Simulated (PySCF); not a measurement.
Ga(Cl)3(OH2) (Cl3GaH2O), SMILES O.[Cl][Ga]([Cl])[Cl] (of its parts, which are bonded in the computed structure), neutral, multiplicity 1. Atoms are numbered in the order given.

```xyz
7

Ga     0.0572     0.0561     0.0000
Cl    -0.9989     0.4728    -1.8533
Cl     2.2054     0.1369     0.0000
Cl    -0.9989     0.4728     1.8533
O     -0.4190    -1.9811     0.0000
H     -0.9748    -2.1467     0.7819
H     -0.9748    -2.1467    -0.7819
```
Charge 0, spin multiplicity 1.

Coordinates come from a B3LYP-D3(BJ)/def2-SVP optimisation. The structure was generated by enumeration; whether it is a known compound was not checked.

Two levels are set side by side: PBE/pcSseg-1 (PySCF) and PBE0/pcSseg-1 (PySCF). GIAO shifts against H2O (¹⁷O), HCl (³⁵Cl), TMS (¹H) at the same level; non-relativistic, no solvent, atoms listed together averaged. Without spin–orbit terms, shifts of atoms bonded to Cl or Br come out too high at both levels. Differences are taken from unrounded values.

| quantity | PBE0 |
|---|---|
| δ(¹⁷O) of O5 (ppm) | 73.2 |
| δ(¹H) of H6, H7 (ppm) | 3.64 |

Task: What does PBE give, and how far is it from PBE0? (An estimate is asked for; the answer gives what the named calculation found.)

Result: 
```
quantity                PBE  PBE minus PBE0
---------------------  ----  --------------
δ(¹⁷O) of O5 (ppm)     83.4            10.1
δ(¹H) of H6, H7 (ppm)  3.34           -0.30
```

Rough cost on one machine, each run with all the roots and properties that it gave: PBE0 against PBE within a factor of 2.
